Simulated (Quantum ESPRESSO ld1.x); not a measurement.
The numbers below are computed, except where a source is named.
Species: U+. Configuration: [Rn] 5f3 7s2 (the NIST ground configuration). Code: ld1.x of Quantum ESPRESSO 7.5. Model: Dirac Kohn-Sham, PBEsol, spin-unpolarised, spherical densities, point nucleus; open shells fill j = l - 1/2 first.

Spin-orbit splittings of the eigenvalues, e(l+1/2) - e(l-1/2), with zeta = 2 splitting/(2l+1) and mean radii in bohr:

shell  occ.  splitting (eV)  zeta (eV)  <r> j=l-1/2  <r> j=l+1/2
2p        6            3828       2552      0.04577      0.05600
3p        6           882.0      588.0       0.1383       0.1567
3d       10           178.9      71.55       0.1351       0.1405
4p        6           230.0      153.3       0.3184       0.3550
4d       10           42.28      16.91       0.3517       0.3627
4f       14           11.01      3.147       0.3521       0.3575
5p        6           54.47      36.31       0.6949       0.7744
5d       10           8.059      3.224       0.8688       0.8971
5f        3          0.8410     0.2403        1.449        1.494
6p        6           8.979      5.986        1.645        1.879

Timing: the run behind this took 2 s of wall time on one thread (processor not recorded).
